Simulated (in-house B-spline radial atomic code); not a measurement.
Ionisation energies along the 84-electron series, configuration 1s2 2s2 2p6 3s2 3p6 3d10 4s2 4p6 4d10 4f14 5s2 5p6 5d10 5f5/2(2) 6s2 6p1/2(2), as differences of self-consistent energies. Dirac energy differences include first-order Breit, QED and recoil terms. NIST's values go from ground level to ground level; the uncertainty of those that are theory runs from under 0.1 % in few-electron ions to several per cent in heavy many-electron ones. Computed with a B-spline radial code for spherical atoms: Dirac-Hartree-Fock, jj configuration that fills j = l - 1/2 first, finite nuclei.

A number in brackets counts the electrons of a j subshell.

```json
{"ion": "Pu10+", "configuration after": "[Xe] 4f14 5d10 5f5/2(1) 6s2 6p1/2(2)", "ionisation energy (eV)": "148.34", "IE/(q+1)² (eV)": "1.226", "-ε less Coulomb ΔSCF (eV)": "1.0747", "Breit and QED recoil part (eV)": "0.13153", "tabulated value (eV)": "159", "tabulated kind": "tabulated theory", "computed minus tabulated (eV)": "-10.66"}
{"ion": "Am11+", "configuration after": "[Xe] 4f14 5d10 5f5/2(1) 6s2 6p1/2(2)", "ionisation energy (eV)": "173.00", "IE/(q+1)² (eV)": "1.2014", "-ε less Coulomb ΔSCF (eV)": "1.1074", "Breit and QED recoil part (eV)": "0.13723", "tabulated value (eV)": "184", "tabulated kind": "tabulated theory", "computed minus tabulated (eV)": "-11.00"}
{"ion": "Cm12+", "configuration after": "[Xe] 4f14 5d10 5f5/2(1) 6s2 6p1/2(2)", "ionisation energy (eV)": "198.99", "IE/(q+1)² (eV)": "1.1775", "-ε less Coulomb ΔSCF (eV)": "1.1367", "Breit and QED recoil part (eV)": "0.14182", "tabulated value (eV)": "213", "tabulated kind": "tabulated theory", "computed minus tabulated (eV)": "-14.01"}
{"ion": "Bk13+", "configuration after": "[Xe] 4f14 5d10 5f5/2(2) 6s2 6p1/2(1)", "ionisation energy (eV)": "232.81", "IE/(q+1)² (eV)": "1.1878", "-ε less Coulomb ΔSCF (eV)": "-", "Breit and QED recoil part (eV)": "-0.4069", "tabulated value (eV)": "240", "tabulated kind": "tabulated theory", "computed minus tabulated (eV)": "-7.19"}
```

Cost: 8 timed runs behind this took 1 to 1.7 s of wall time each (median 1.3 s), on one thread (processor not recorded).
